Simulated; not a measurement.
Reactions of FGaH$_{2}$Zn, SMILES `[F][GaH][ZnH]`.

Calculated with an electronic-structure code (gas phase, PBE0-D4/def2-TZVP geometries, no zero-point term in ΔE). CCSD(T)/CBS is the MP2 limit (def2-TZVPP, def2-QZVPP) plus CCSD(T) − MP2 in def2-TZVPP, frozen cores. This one scheme is used for every species, atoms too. Open shells (•) are unrestricted, without spin–orbit coupling. Spin–orbit coupling would lower the free atoms: a little for F; clearly for Ga. For Br, Ga, Se outer-core shells are correlated without core-valence functions, so the limit isn't a true one: a few kJ/mol of doubt a bond, and 10 to 20 or more in all where bonds break to atoms. Scalar relativity is left out up to krypton. Each species was taken in one conformer, which may not be the lowest.

(1) Order these by ΔE at CCSD(T)/CBS, lowest first. (Estimate.)
A. `[F][GaH][ZnH]` + `C[Se]CN` → `N[CH2][ZnH]` + `C[Se][GaH][F]`
B. `[F][GaH][ZnH]` + HBr → `[ZnH][Br]` + `[F][GaH2]`
C. `[F][GaH][ZnH]` + `[OH][Al]([OH])[F]` → `[OH][Al]([F])[ZnH]` + `[OH][GaH][F]`
D. `[F][GaH][ZnH]` + CH₃NH₂ → `C[NH][ZnH]` + `[F][GaH2]`
E. `[F][GaH][ZnH]` → F• + Ga• + 2 H• + Zn (atom)
F. `[F][GaH][ZnH]` + `OC(F)F` → `FC(F)[O][ZnH]` + `[F][GaH2]`
G. `[F][GaH][ZnH]` + `COC` → `CO[CH2][GaH][ZnH]` + H–F
H. `[F][GaH][ZnH]` + `C=CB(C)BCl` → `C=C[B](C)[GaH][F]` + `Cl[BH][ZnH]`

Largest T1 diagnostic: 0.017, for Zn (atom).

Results:

(1) B (-1.17 eV), A (-0.53 eV), F (-0.30 eV), D (+0.36 eV), H (+0.67 eV), C (+0.83 eV), G (+1.29 eV), E (+11.03 eV).

Wall-clock times of runs on species here (2 to 13 atoms): PBE0-D4/def2-TZVPP single point (20 runs), 0.15 to 7.5 s each on 2 to 4 threads, plus one NVIDIA H100 GPU for 2 of the runs; PBE0-D4/def2-TZVP vibrational analysis (16 runs), 1.2 s to 2.5 min each on 2 to 4 threads, plus one NVIDIA H100 GPU for one of the runs. They ran on various AMD EPYC, Arm Neoverse and Intel Xeon processors (where recorded). Some hosts and some GPUs were shared with other jobs. The program was a development build.
